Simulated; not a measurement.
In(PMe3)Cl3 (C3H9Cl3InP), relaxed as a singlet with RKS PBE0-D4/def2-SVP, starting from the GFN2-xTB geometry. Force threshold 0.02 eV/Å.

In the def2 sets In takes a core potential; there is no spin–orbit coupling.

Start:

```tsv
atom	x (Å)	y (Å)	z (Å)
In1	2.3441	1.0131	-0.5321
P2	-0.0900	-0.0359	0.0151
C3	-0.1637	-1.8587	-0.0671
C4	-0.7180	0.3523	1.6853
C5	-1.4341	0.5075	-1.0956
H6	-1.1679	-2.2126	0.1663
H7	0.5509	-2.2716	0.6445
H8	0.1189	-2.1777	-1.0701
H9	-0.0088	-0.0220	2.4233
H10	-0.7922	1.4345	1.7905
H11	-1.6949	-0.1046	1.8433
H12	-1.5158	1.5930	-1.0448
H13	-1.1825	0.2239	-2.1174
H14	-2.3796	0.0497	-0.8049
Cl15	2.5634	0.4143	-2.7569
Cl16	3.6301	-0.1519	1.0005
Cl17	1.9398	3.2466	-0.0798
```

```csv
step,energy (eV),largest force component (eV/Å),SCF passes
1,-55257.7894,0.765,15
2,-55257.8956,0.711,17
3,-55257.9182,0.150,18
4,-55257.9208,0.048,20
5,-55257.9212,0.016,13
```

Force components are those of the run's own axes.

End:

| atom | x (Å) | y (Å) | z (Å) |
| --- | --- | --- | --- |
| In1 | 2.187 | 0.946 | -0.498 |
| P2 | -0.136 | -0.057 | 0.027 |
| C3 | -0.114 | -1.870 | -0.077 |
| C4 | -0.680 | 0.383 | 1.703 |
| C5 | -1.405 | 0.538 | -1.129 |
| H6 | -1.092 | -2.309 | 0.175 |
| H7 | 0.656 | -2.246 | 0.613 |
| H8 | 0.173 | -2.158 | -1.099 |
| H9 | 0.058 | -0.005 | 2.421 |
| H10 | -0.692 | 1.480 | 1.786 |
| H11 | -1.676 | -0.024 | 1.933 |
| H12 | -1.462 | 1.634 | -1.050 |
| H13 | -1.088 | 0.284 | -2.152 |
| H14 | -2.391 | 0.096 | -0.920 |
| Cl15 | 2.406 | 0.328 | -2.770 |
| Cl16 | 3.492 | -0.247 | 1.074 |
| Cl17 | 1.765 | 3.227 | -0.036 |

By distances, no bond broke or formed. The bond that changes most is In1–P2, from 2.71 to 2.58 Å (atoms count from 1).

No frequencies were taken in this run, so the end may be a saddle point.

It took 86 s on 4 threads of Intel Xeon on a shared host.
